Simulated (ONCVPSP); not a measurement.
## Plane-wave convergence, ONCV potential for Cu

ONCVPSP 4.0.1 input, shortened (lines: element, Z, core and valence counts, functional; n l f; lmax; l rc ep ncon nbas qcut; lloc lpopt rc5 dvloc0; l nproj debl; icmod fcfact rcfact), PBE, fully relativistic:

```
  Cu 29.00    3    4        4      upf
    1    0    2.00
    2    0    2.00
    2    1    6.00
    3    0    2.00
    3    1    6.00
    3    2   10.00
    4    0    1.00
    2
    0    1.15    0.00    3    7   11.20
    1    1.05    0.00    4    9   10.50
    2    1.65    0.00    4    9    9.60
    4    3    0.90    0.00
    0    2    0.40
    1    2    3.50
    2    2    3.70
    3    4.50    1.60
```

Open shells are filled in proportion to 2j + 1.

Problem. For each optimised wave give the share of its norm inside rc, the residual kinetic energy above qcut (Ha) and the cutoffs (Ha) for errors of 10, 1, 0.1 and 0.01 mHa per electron.

Solution.

```
               wave  norm inside rc  residual KE  10 mHa  1 mHa  0.1 mHa  0.01 mHa
                 3s           0.933      9.3e-07    30.3   41.5     49.6      56.0
                 4s           0.027      2.4e-07     9.5   32.8     44.2      52.3
           3p j=3/2           0.844      2.0e-05    34.8   43.5     50.7      66.8
p projector 2 j=3/2           0.024      2.1e-06    24.3   34.8     43.7      51.0
           3p j=1/2           0.853      2.7e-05    35.6   44.3     51.5      75.3
p projector 2 j=1/2           0.024      3.0e-06    24.7   35.6     44.6      51.8
           3d j=5/2           0.852      1.6e-05    31.9   37.2     41.8     105.5
d projector 2 j=5/2           0.134      7.1e-05    33.9   40.2     45.2     123.7
           3d j=3/2           0.857      1.5e-05    31.9   37.2     41.7      82.9
d projector 2 j=3/2           0.135      7.2e-05    33.9   40.2     45.3     124.3
```

The occupied waves need 44 Ha and 51 Ha for 1 and 0.1 mHa. 1 of 4 tests not solved or not reliable.

The ONCVPSP run behind this took 9.4 s of wall time on one thread (processor not recorded).
